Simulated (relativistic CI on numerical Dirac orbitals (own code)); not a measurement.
Sg⁷⁸⁺: computed level list

Method of calculation: Dirac-Coulomb-Breit CI, separate exchange-only KLI orbitals for each configuration, QED by a radiative potential, unscaled Slater integrals (own radial code, finite nucleus).

Configurations in the expansion (outside the closed core [Ne]): 3s²3p⁶3d¹⁰, 3s²3p⁶3d⁹4s, 3s²3p⁶3d⁹4p, 3s²3p⁶3d⁹4d, 3s²3p⁵3d¹⁰4s, 3s²3p⁶3d⁹4f, 3s²3p⁶3d⁸4s², 3s²3p⁵3d¹⁰4p, 3s²3p⁶3d⁸4s4p, 3s²3p⁵3d¹⁰4d, 3s²3p⁶3d⁸4s4d, 3s²3p⁶3d⁹5s, 3s²3p⁶3d⁸4p², 3s²3p⁵3d⁹4s², 3s²3p⁵3d¹⁰4f, 3s²3p⁶3d⁹5p, 3s3p⁶3d¹⁰4s, 3s²3p⁶3d⁸4p4d, 3s²3p⁶3d⁹5d, 3s²3p⁵3d⁹4s4p, 3s²3p⁶3d⁹5f, 3s²3p⁶3d⁹5g, 3s²3p⁶3d⁸4d², 3s3p⁶3d¹⁰4p, 3s²3p⁵3d⁹4s4d, 3s²3p⁵3d⁹4p², 3s²3p⁴3d¹⁰4s², 3s²3p⁶3d⁹6s, 3s3p⁶3d⁹4s², 3s²3p⁵3d¹⁰5s, 3s²3p⁵3d⁹4p4d, 3s²3p⁶3d⁹6p, 3s3p⁶3d¹⁰4d, 3s²3p⁶3d⁹6d, 3s²3p⁴3d¹⁰4s4p, 3s²3p⁵3d¹⁰5p. Levels of other configurations are missing.

```csv
No.,Configuration,Term,J,E (eV),%,Lifetime (s),jj configuration (%)
1,3s²3p⁶3d¹⁰,¹S,0,0.00,100,,closed (100)
2,3s²3p⁶3d⁹4s,³D,3,3597.75,100,,3d5/2^5 4s (100)
3,3s²3p⁶3d⁹4s,¹D,2,3601.31,59,1.19e-11,3d5/2^5 4s (100)
4,3s²3p⁶3d⁹4p,³P°,2,3785.40,49,8.89e-12,3d5/2^5 4p1/2 (100)
5,3s²3p⁶3d⁹4p,³F°,3,3786.74,45,8.81e-12,3d5/2^5 4p1/2 (100)
6,3s²3p⁶3d⁹4s,³D,1,3965.82,100,2.45e-09,3d3/2^3 3d5/2^6 4s (100)
7,3s²3p⁶3d⁹4s,³D,2,3967.67,59,1.47e-11,3d3/2^3 3d5/2^6 4s (100)
8,3s²3p⁶3d⁹4p,³F°,2,4152.48,75,8.89e-12,3d3/2^3 3d5/2^6 4p1/2 (100)
9,3s²3p⁶3d⁹4p,³D°,1,4159.40,50,1.62e-14,3d3/2^3 3d5/2^6 4p1/2 (100)
10,3s²3p⁶3d⁹4p,³F°,4,4504.12,100,7.15e-14,3d5/2^5 4p3/2 (100)
11,3s²3p⁶3d⁹4p,¹D°,2,4505.09,46,8.52e-14,3d5/2^5 4p3/2 (97)
12,3s²3p⁶3d⁹4p,¹P°,1,4506.60,58,8.31e-15,3d5/2^5 4p3/2 (96)
13,3s²3p⁶3d⁹4p,³D°,3,4512.89,71,6.98e-14,3d5/2^5 4p3/2 (100)
14,3s²3p⁵3d¹⁰4s,³P°,2,4601.36,97,8.80e-14,3p3/2^3 4s (97)
15,3s²3p⁵3d¹⁰4s,¹P°,1,4608.11,64,7.36e-15,3p3/2^3 4s (96)
16,3s²3p⁶3d⁹4d,³P,1,4741.12,36,2.15e-13,3d5/2^5 4d3/2 (74)
17,3s²3p⁶3d⁹4d,³D,2,4756.59,40,1.11e-13,3d5/2^5 4d3/2 (79)
18,3s²3p⁶3d⁹4d,³G,4,4761.14,51,6.09e-14,3d5/2^5 4d3/2 (100)
19,3s²3p⁶3d⁹4d,³F,3,4768.20,50,5.93e-14,3d5/2^5 4d3/2 (100)
20,3s²3p⁵3d¹⁰4p,³D,2,4796.84,39,5.80e-14,3p3/2^3 4p1/2 (79)
21,3s²3p⁵3d¹⁰4p,³P,1,4801.50,37,4.69e-14,3p3/2^3 4p1/2 (74)
22,3s²3p⁶3d⁹4p,³P°,0,4867.82,100,7.26e-14,3d3/2^3 3d5/2^6 4p3/2 (100)
23,3s²3p⁶3d⁹4p,³F°,3,4874.49,53,7.11e-14,3d3/2^3 3d5/2^6 4p3/2 (100)
24,3s²3p⁶3d⁹4p,³P°,1,4874.60,52,4.00e-14,3d3/2^3 3d5/2^6 4p3/2 (100)
25,3s²3p⁶3d⁹4p,³D°,2,4879.46,53,6.93e-14,3d3/2^3 3d5/2^6 4p3/2 (100)
26,3s²3p⁶3d⁹4d,¹P,1,4892.95,56,7.49e-13,3d5/2^5 4d5/2 (100)
27,3s²3p⁶3d⁹4d,³G,5,4895.43,100,6.88e-13,3d5/2^5 4d5/2 (100)
28,3s²3p⁶3d⁹4d,³D,3,4902.74,61,6.75e-13,3d5/2^5 4d5/2 (100)
29,3s²3p⁶3d⁹4d,¹D,2,4905.09,48,5.11e-13,3d5/2^5 4d5/2 (100)
30,3s²3p⁶3d⁹4d,³F,4,4905.78,80,6.59e-13,3d5/2^5 4d5/2 (100)
31,3s²3p⁶3d⁹4d,³P,0,4950.23,63,3.87e-13,3d5/2^5 4d5/2 (94)
32,3s²3p⁶3d⁹4d,³G,3,5127.93,82,6.05e-14,3d3/2^3 3d5/2^6 4d3/2 (100)
33,3s²3p⁶3d⁹4d,³D,1,5128.19,55,6.17e-14,3d3/2^3 3d5/2^6 4d3/2 (100)
34,3s²3p⁶3d⁹4d,³F,2,5138.44,67,5.80e-14,3d3/2^3 3d5/2^6 4d3/2 (100)
35,3s²3p⁶3d⁹4f,³P°,0,5144.51,100,1.02e-12,3d5/2^5 4f5/2 (100)
36,3s²3p⁶3d⁹4f,³P°,1,5151.07,65,1.39e-13,3d5/2^5 4f5/2 (97)
37,3s²3p⁶3d⁹4f,³H°,5,5155.16,52,9.73e-13,3d5/2^5 4f5/2 (100)
38,3s²3p⁶3d⁹4f,³D°,2,5159.15,54,9.56e-13,3d5/2^5 4f5/2 (99)
39,3s²3p⁶3d⁹4f,³F°,3,5163.98,54,9.44e-13,3d5/2^5 4f5/2 (99)
40,3s²3p⁶3d⁹4f,³G°,4,5165.08,51,9.33e-13,3d5/2^5 4f5/2 (100)
41,3s²3p⁶3d⁹4d,¹S,0,5185.01,62,5.19e-14,3d3/2^3 3d5/2^6 4d3/2 (93)
42,3s²3p⁶3d⁹4f,³H°,6,5196.52,100,2.08e-12,3d5/2^5 4f7/2 (100)
43,3s²3p⁶3d⁹4f,¹D°,2,5199.54,53,1.91e-12,3d5/2^5 4f7/2 (99)
44,3s²3p⁶3d⁹4f,³F°,4,5207.27,65,2.00e-12,3d5/2^5 4f7/2 (100)
45,3s²3p⁶3d⁹4f,³G°,5,5209.79,83,1.96e-12,3d5/2^5 4f7/2 (100)
```

Energies count from the lowest computed level; ° marks odd parity; lifetimes are radiative, by E1, M1, E2, M2 decay to levels of this space only; some are left blank where a channel outside the calculation adds to the decay or the decay crosses a small, uncertain gap. Filled j subshells are mostly left out of the jj labels.

The mean weight of the leading LS term, summed over parents, in these 45 levels is 65 %, and that of the leading jj configuration (from the same eigenvectors) 97 %, so jj coupling describes them better and the LS labels are nominal.

At this charge energies of transitions that change n are usually good to better than 1 %, and those within a shell (Δn = 0) to a few per cent.

LS names give the leading component of a level, which can be under half, so a name can repeat, a term be missing and a line seem to break the LS rules.

Cost: the calculation behind this needed 3 s of wall time on one thread (processor not recorded).
